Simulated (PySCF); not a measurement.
# Radial density of Bh⁹⁷⁺ (bohrium, charge +97)

UHF, [Ne], closed-shell 1S. Calculation: PySCF 2.14, in an uncontracted even-tempered set (17 s from 97 bohr⁻², ratio 2.2; 14 p from 130 bohr⁻², ratio 2.2; 5 d from 480 bohr⁻², ratio 2.4; 5 f from 710 bohr⁻², ratio 2.4; 4 g from 1100 bohr⁻², ratio 2.4); the spin-free X2C one-electron Hamiltonian (Gaussian nucleus).

```csv
r (bohr),4πr²ρ (e/bohr)
0.0152,121.2
0.0256,161.6
0.0430,156.4
0.0723,43.26
0.122,1.459
0.205,0.001728
```

Densities and radii are taken from the X2C orbitals without a picture-change correction, which distorts them close to the nucleus.

Spin-orbit coupling, which splits the p, d and f shells strongly at this Z, is absent.
